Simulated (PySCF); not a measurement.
Ethanol (C₂H₆O), triplet, at a fixed geometry (a higher spin typed on purpose: for a closed-shell molecule this is an excited state); CCSD/6-31G run with PySCF.

Starting point, a job that works:

Here is a job for PySCF.
```python
from pyscf import gto, scf, cc

mol = gto.M(
    atom='''
C    -0.869300    0.226800    0.204600
C     0.390900   -0.354800   -0.427200
O     1.555500    0.358500   -0.078500
H    -1.741900   -0.324600   -0.133500
H    -0.980100    1.270700   -0.076700
H    -0.816500    0.162100    1.290600
H     0.493600   -1.413800   -0.145600
H     0.333900   -0.291700   -1.516100
H     1.633800    0.366700    0.882300
''',
    basis='6-31g',
    charge=0,
    spin=2,
    verbose=4,
)

mf = scf.UHF(mol)
mf.kernel()

mycc = cc.CCSD(mf)
mycc.kernel()
print('E(CCSD) = %.10f' % mycc.e_tot)
mf.analyze()
```

It converges to -154.06778 Eh.

Edit:
```diff
-mf = scf.UHF(mol)
+mf = scf.RHF(mol)
 mf.kernel()
```

Question: What does the program do after this edit?

Answer: A restricted method was typed for an open shell, so PySCF silently uses ROHF, which is also a valid reference for the triplet. The run ends without an error and gives nearly the same energy, 59.8 µEh from the UHF-based -154.06778 Eh.

Edit:
```diff
     atom='''
-C    -0.869300    0.226800    0.204600
-C     0.390900   -0.354800   -0.427200
-O     1.555500    0.358500   -0.078500
-H    -1.741900   -0.324600   -0.133500
-H    -0.980100    1.270700   -0.076700
-H    -0.816500    0.162100    1.290600
-H     0.493600   -1.413800   -0.145600
-H     0.333900   -0.291700   -1.516100
-H     1.633800    0.366700    0.882300
+C    -1.64273892    0.42858989    0.38663797
+C     0.73869394   -0.67047483   -0.80729100
+O     2.93946899    0.67746682   -0.14834350
+H    -3.29171394   -0.61340510   -0.25227844
+H    -1.85212057    2.40127499   -0.14494199
+H    -1.54296138    0.30632460    2.43888054
+H     0.93276882   -2.67169479   -0.27514412
+H     0.63097955   -0.55123311   -2.86501378
+H     3.08743454    0.69296257    1.66730536
 ''',
```

Question: What happens when this is run?

Answer: Coordinates in bohr were typed where the program reads ångström. The run doesn't converge: `UCCSD not converged`.

Edit:
```diff
 mf = scf.UHF(mol)
-mf.kernel()
+mf.kernel
+print('E =', mf.e_tot)
 print('E(CCSD) = %.10f' % mycc.e_tot)
-mf.analyze()
```

Question: Predict the outcome of the edited job.

Answer: mf.kernel was named but not called. The script prints E = 0, as no SCF has run by then; the correlated step runs the SCF itself and ends at -154.06778 Eh, so the printed SCF energy alone is wrong.
